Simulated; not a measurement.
Fl, configuration [Rn] 5f14 6d10 7s2 7p2 (a chosen configuration; the ground configuration is not known).

Method: Dirac Kohn-Sham, PW91, spin-unpolarised, spherical densities, finite nucleus; open shells fill j = l - 1/2 first; Fermi nuclear charge, rms radius 6.1 fm (estimated from 0.836 A^(1/3) + 0.57 fm); computed with a radial shooting solver on a logarithmic mesh with Libxc functionals.

Energy parts (Ry):
total: -99499.0566
kinetic: 145046.9531
electron-nucleus: -278331.5716
Hartree: 35251.5665
exchange-correlation: -1466.0046

Orbitals (lengths in bohr, moments of r in powers of bohr; <r^-3> diverges for s and p1/2):
| orbital | occ. | eigenvalue (Ry) | <r^-3> | <r> | <1/r> |
|---|---|---|---|---|---|
| 1s1/2 | 2 | -14768.04 | - | 0.009487 | 194.8 |
| 2s1/2 | 2 | -3027.012 | - | 0.03886 | 52.58 |
| 2p1/2 | 2 | -2957.243 | - | 0.02992 | 53.63 |
| 2p3/2 | 4 | -2074.109 | 79460 | 0.04369 | 29.38 |
| 3s1/2 | 2 | -814.2665 | - | 0.1034 | 18.30 |
| 3p1/2 | 2 | -778.4237 | - | 0.09523 | 18.45 |
| 3p3/2 | 4 | -564.2735 | 21800 | 0.1198 | 12.00 |
| 3d3/2 | 4 | -506.4603 | 3955 | 0.1020 | 11.90 |
| 3d5/2 | 6 | -470.7455 | 2586 | 0.1085 | 10.98 |
| 4s1/2 | 2 | -234.5140 | - | 0.2219 | 7.752 |
| 4p1/2 | 2 | -216.5800 | - | 0.2170 | 7.709 |
| 4p3/2 | 4 | -155.2200 | 6446 | 0.2615 | 5.523 |
| 4d3/2 | 4 | -126.9921 | 1148 | 0.2527 | 5.355 |
| 4d5/2 | 6 | -117.2857 | 722.6 | 0.2643 | 5.027 |
| 4f5/2 | 6 | -80.29166 | 197.8 | 0.2434 | 4.816 |
| 4f7/2 | 8 | -77.41943 | 178.4 | 0.2488 | 4.694 |
| 5s1/2 | 2 | -61.79851 | - | 0.4378 | 3.581 |
| 5p1/2 | 2 | -53.64728 | - | 0.4436 | 3.490 |
| 5p3/2 | 4 | -35.85830 | 1862 | 0.5302 | 2.643 |
| 5d3/2 | 4 | -23.90109 | 301.7 | 0.5583 | 2.442 |
| 5d5/2 | 6 | -21.41524 | 185.7 | 0.5836 | 2.306 |
| 6s1/2 | 2 | -11.61633 | - | 0.8860 | 1.606 |
| 6p1/2 | 2 | -8.59369 | - | 0.9398 | 1.498 |
| 5f5/2 | 6 | -7.23485 | 38.58 | 0.6666 | 1.949 |
| 5f7/2 | 8 | -6.69292 | 34.19 | 0.6824 | 1.898 |
| 6p3/2 | 4 | -4.72955 | 377.1 | 1.167 | 1.132 |
| 6d3/2 | 4 | -1.25693 | 39.90 | 1.497 | 0.8719 |
| 7s1/2 | 2 | -0.97393 | - | 2.213 | 0.5861 |
| 6d5/2 | 6 | -0.94358 | 22.57 | 1.618 | 0.8031 |
| 7p1/2 | 2 | -0.36604 | - | 2.820 | 0.4583 |
| 7p3/2 | 0 | -0.10835 | 17.15 | 4.441 | 0.2863 |

The highest occupied level is 7p1/2 at -4.980 eV. Summed over all electrons, <r^2> = 83.73 bohr^2, which gives a Langevin (diamagnetic) susceptibility term of -66.3 x 10^-6 cm^3/mol.

Run time: the calculation behind this needed 0.56 s of wall time on one thread of Intel Xeon Platinum 8259CL. The host was shared, so the time is rough.
